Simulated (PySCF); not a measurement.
Ionising MgAt

PBE0; basis Mg cc-pVDZ, At cc-pVDZ-PP with ECP60; scalar-relativistic core potentials; PySCF 2.14. Neutral (UKS): doublet (σ ↑), Re = 2.688 Å, ωe = 285 cm⁻¹, De = 2.05 eV, HOMO -5.62 eV, LUMO -2.97 eV.

MgAt⁺ (UKS): singlet (closed shell), Re = 2.556 Å, ωe = 349 cm⁻¹. The energies at the minima are -462.50824 hartree for MgAt and -462.23474 for MgAt⁺.

(1) Work out the adiabatic ionisation energy, without and with harmonic zero-point energies (1 hartree = 27.2114 eV, 1 eV = 8065.5 cm⁻¹), and the change of the bond length.

Spin–orbit coupling is left out, which matters for elements this heavy, above all for dissociation energies. States were picked by a PBE0 search and need not be the measured ground states.

## Answers

(1) At PBE0: 0.27350 hartree = 7.442 eV between the minima; the zero-point term (349.0 − 285.0)/2 cm⁻¹ = +0.004 eV makes it 7.446 eV. Re changes by -13.2 pm against the neutral. The electron leaves a σ orbital, and the shorter bond of the ion fits an antibonding orbital, or a change in how ionic the bond is.
